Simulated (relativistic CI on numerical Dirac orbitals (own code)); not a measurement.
What each ingredient does to the levels of Lr LIX

Base calculation: Dirac-Coulomb-Breit CI, separate exchange-only KLI orbitals for each configuration, QED by a radiative potential, unscaled Slater integrals.

CI space (outside the closed core [Ar] 3d10): 4s2.4p6.4d9, 4s2.4p6.4d8.4f, 4s2.4p5.4d10, 4s2.4p5.4d9.4f, 4s.4p6.4d10, 4s.4p6.4d9.4f, 4s2.4p6.4d8.5s, 4s2.4p6.4d7.4f.5s, 4s2.4p6.4d8.5p, 4s2.4p5.4d9.5s, 4s2.4p6.4d8.5f, 4s2.4p6.4d7.5s.5p, 4p6.4d10.4f, 4s2.4p5.4d9.5d, 4s.4p6.4d9.5s, 4s2.4p6.4d8.6p, 4p6.4d10.5p, 4p6.4d9.4f2, 4p6.4d8.4f3, 4p5.4d10.4f2, 4p5.4d9.4f3, 4p6.4d8.4f2.5s, 4p6.4d10.5s, 4p5.4d10.4f.5s, 4p6.4d9.5s2, 4p6.4d8.4f.5s2, 4p5.4d10.5s2, 4p5.4d9.4f.5s2. Double excitations out of closed p, d and f shells are left out; levels of such configurations are missing from the list, as are those of other unlisted configurations, and high levels can miss mixing partners. These lack a partner that the ground configuration has and come out too high: 4s2.4p6.4d8.5p, 4s2.4p5.4d9.5s, 4s2.4p6.4d8.5f, 4s2.4p5.4d9.5d, 4s2.4p6.4d8.6p.

Variants: (1) only the first 3 configurations. Shifts of the energy above 4s2.4p6.4d9 2D_5/2, in eV, for the lowest level and the first level of each name with at least 55 % of one term (blank where a level changes its place among those of its configuration and J or its character, or is not in the variant):

| Level | Base | Δ(1) |
| --- | --- | --- |
| 4s2.4p6.4d9 2D_5/2 | 0.000 | 0.000 |
| 4s2.4p6.4d9 2D_3/2 | 98.864 | -0.352 |
| 4s2.4p6.4d8.4f 4I°_15/2 | 364.807 | -2.028 |
| 4s2.4p6.4d8.4f 4H°_13/2 | 368.577 | -1.964 |
| 4s2.4p6.4d8.4f 4F°_3/2 | 427.213 | -1.992 |
| 4s2.4p6.4d8.4f 4I°_11/2 | 434.785 | -2.021 |
| 4s2.4p6.4d8.4f 2K°_13/2 | 438.486 | -2.028 |
| 4s2.4p6.4d8.4f 2I°_11/2 | 452.372 | -2.012 |
| 4s2.4p6.4d8.4f 4I°_13/2 | 463.681 | -2.014 |
| 4s2.4p6.4d8.4f 2K°_15/2 | 467.776 | -2.030 |

At this charge energies of transitions that change n are usually good to better than 1 %, and those within a shell (Δn = 0) to a few per cent.

Ionisation energy from the two ground configurations alone: base 3821.19 eV. The NIST ASD value (theoretical) is 3821 eV.

LS names give the leading component of a level, which can be under half, so a name can repeat, a term be missing and a line seem to break the LS rules.

Time and hardware: of two timed runs behind this, the shorter took 0.26 s of wall time and the longer 14 s, on one thread of Arm Neoverse N1. The hosts were shared with other jobs, which can slow a run.
